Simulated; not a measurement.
One group Y is varied and pulled off as a radical: cubic cage (HSiO1.5)7(YSiO1.5). All species are isolated molecules in the gas phase. Each species was relaxed from one start; no search for lower structures was made at this level. Strings in code marks are SMILES.

These are PBE0-D3(BJ)/def2-SVP // PBE-D3(BJ)/def2-SVP in values and carry that method's errors. All candidates: neutral, multiplicity 1.

```yaml
LUMO: -0.82 eV
HOMO: -7.47 eV
dipole_moment: 1.38 D
```

**Question.** Which member has these values?
A) cubic cage (HSiO1.5)7(tert-butylSiO1.5)
B) cubic cage (HSiO1.5)7(phenylSiO1.5)
C) cubic cage (HSiO1.5)7(isopropylSiO1.5)
D) cubic cage (HSiO1.5)7(vinylSiO1.5)

**Answer.** B, cubic cage (HSiO1.5)7(phenylSiO1.5). The others give cubic cage (HSiO1.5)7(isopropylSiO1.5): 0.54 eV, -8.46 eV, 1.12 D; cubic cage (HSiO1.5)7(tert-butylSiO1.5): 0.52 eV, -8.20 eV, 1.04 D; cubic cage (HSiO1.5)7(vinylSiO1.5): -0.61 eV, -8.22 eV, 1.14 D
